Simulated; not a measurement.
Input (PBE/def2-TZVP):

Input:
```yaml
crystal:
  periodic: [false, false, false]
  atoms:
    - {symbol: In, position_ang: [-0.00000000, -0.00000000, -1.45502438]}
    - {symbol: I, position_ang: [0.00000000, 0.00000000, 1.34521122]}
basis:
  gaussian:
    orbitals: def2-TZVP
hamiltonian:
  xc: {name: PBE}
magnetization: {spin_polarized: true, initial_magnetization: 2}
relax: {f_tol: 0.003, max_steps: 100}
```

Output:

```
Functional definition: PBE
integrals: 0.03 GiB planned
755 factors; their error is unknown
mean field: 0.30 GiB planned
mean field evaluation 1: about -13273.5595 eV, gradient 8.1e0 eV
mean field evaluation 2: about -13270.6571 eV, gradient 1.9e1 eV
mean field evaluation 4: about -13273.8319 eV, gradient 2.4e0 eV
mean field evaluation 8: about -13273.8792 eV, gradient 4.2e-2 eV
mean field evaluation 16: about -13273.8707 eV, gradient 2.7e-5 eV
mean field evaluation 32: about -13271.7340 eV, gradient 1.1e1 eV
mean field evaluation 64: about -13273.3986 eV, gradient 1.9e0 eV
mean field evaluation 96: about -13273.5953 eV, gradient 1.6e0 eV
mean field -13273.87065754 eV, -487.8057493118 hartree, gradient 8.8e-6 eV, S^2 2.003208; 10 other end points of the search recorded, 0 dependent functions left out
the calculation of the forces begins
reference -13273.87069522 eV, -487.8057506967 hartree; 24, 22 occupied and 76, 78 virtual orbitals, 755 factors
relax step   1: F+E_penalty+E_count = -13273.87065754 eV  Δ(F+E_penalty+E_count) = +0.000e0 eV  max|allowed force component| = 1.482e-1 eV/Å  Δτ_max = 0.0000 Å  (273 SCF iters, accepted)
these checks for a lower state are left out or cut short: starts, cluster_reference, orbital_swaps, neighbouring_geometries, increment
integrals: 0.03 GiB planned
755 factors; their error is unknown
mean field: 0.30 GiB planned
mean field -13273.87287769 eV, -487.8058309010 hartree, gradient 1.2e-5 eV, S^2 2.003153; 0 other end points of the search recorded, 0 dependent functions left out
the calculation of the forces begins
reference -13273.87291534 eV, -487.8058322847 hartree; 24, 22 occupied and 76, 78 virtual orbitals, 755 factors
relax step   2: F+E_penalty+E_count = -13273.87287769 eV  Δ(F+E_penalty+E_count) = -2.220e-3 eV  max|allowed force component| = 5.497e-2 eV/Å  Δτ_max = 0.0108 Å  (36 SCF iters, accepted)
these checks for a lower state are left out or cut short: starts, cluster_reference, orbital_swaps, neighbouring_geometries, increment
integrals: 0.03 GiB planned
755 factors; their error is unknown
mean field: 0.30 GiB planned
mean field -13273.87320091 eV, -487.8058427792 hartree, gradient 1.3e-5 eV, S^2 2.003122; 0 other end points of the search recorded, 0 dependent functions left out
the calculation of the forces begins
reference -13273.87323855 eV, -487.8058441622 hartree; 24, 22 occupied and 76, 78 virtual orbitals, 755 factors
relax step   3: F+E_penalty+E_count = -13273.87320091 eV  Δ(F+E_penalty+E_count) = -3.232e-4 eV  max|allowed force component| = 5.045e-3 eV/Å  Δτ_max = 0.0064 Å  (35 SCF iters, accepted)
these checks for a lower state are left out or cut short: starts, cluster_reference, orbital_swaps, neighbouring_geometries, increment
integrals: 0.03 GiB planned
755 factors; their error is unknown
mean field: 0.30 GiB planned
mean field -13273.87320347 eV, -487.8058428731 hartree, gradient 1.0e-5 eV, S^2 2.003125; 0 other end points of the search recorded, 0 dependent functions left out
the calculation of the forces begins
reference -13273.87324111 eV, -487.8058442562 hartree; 24, 22 occupied and 76, 78 virtual orbitals, 755 factors
relax step   4: F+E_penalty+E_count = -13273.87320347 eV  Δ(F+E_penalty+E_count) = -2.555e-6 eV  max|allowed force component| = 8.572e-4 eV/Å  Δτ_max = 0.0006 Å  (26 SCF iters, accepted)
integrals: 0.03 GiB planned
755 factors; their error is unknown
mean field: 0.30 GiB planned
mean field evaluation 128: about -13273.8335 eV, gradient 2.5e0 eV
mean field evaluation 160: about -13272.6489 eV, gradient 9.1e-1 eV
mean field evaluation 192: about -13270.6962 eV, gradient 9.6e0 eV
mean field -13273.87320347 eV, -487.8058428731 hartree, gradient 1.0e-5 eV, S^2 2.003125; 11 other end points of the search recorded, 0 dependent functions left out
the calculation of the forces begins
reference -13273.87324111 eV, -487.8058442562 hartree; 24, 22 occupied and 76, 78 virtual orbitals, 755 factors
Total energy: -13273.87324111 eV, -487.8058442562 hartree
Atom 0 at     0.000000    -0.000000    -1.438406 Å, force    -0.000000    -0.000000     0.000857 eV/Å
Atom 1 at    -0.000000     0.000000     1.328593 Å, force     0.000000     0.000000    -0.000857 eV/Å
Dipole moment:     0.000000     0.000000    -0.203134 e Å
```

This is an excited triplet: at this geometry the singlet lies 2.95 eV lower at CCSD(T)/CBS(def2-TZVPPD,def2-QZVPPD).
